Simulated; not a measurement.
The gradient vanishes at this geometry of [TeO3F]− (point group C2v).

```xyz
5

Te     0.0000     0.1413     0.0000
O      1.7887    -0.1130     0.0000
O      0.0000     1.9528     0.0000
O     -1.7887    -0.1130     0.0000
F      0.0000    -1.8682     0.0000
```
Charge -1, spin multiplicity 1.

A frequency calculation with PBE0-D3(BJ)/def2-TZVPD with def2 ECPs, restricted follows. What does it show?

First-order saddle, 193i cm⁻¹. Modes (cm⁻¹): 193i, 225, 327, 357, 405, 460 (the lowest ones). The lowest imaginary mode moves mainly O3, F5, O4, O2. Stepping along it and relaxing lowers the energy by 56.0 kcal/mol: the bonds are kept, in a shape that is four-coordinate with largest angles of 116° and 116° (that point against this one: F–Te 1.91 against 2.01 Å; the O3–Te–F5 angle, linear here, smaller by 78°), and the point group is then C3v (minimum). The finite-difference Hessian keeps the D3 coordination weights fixed.
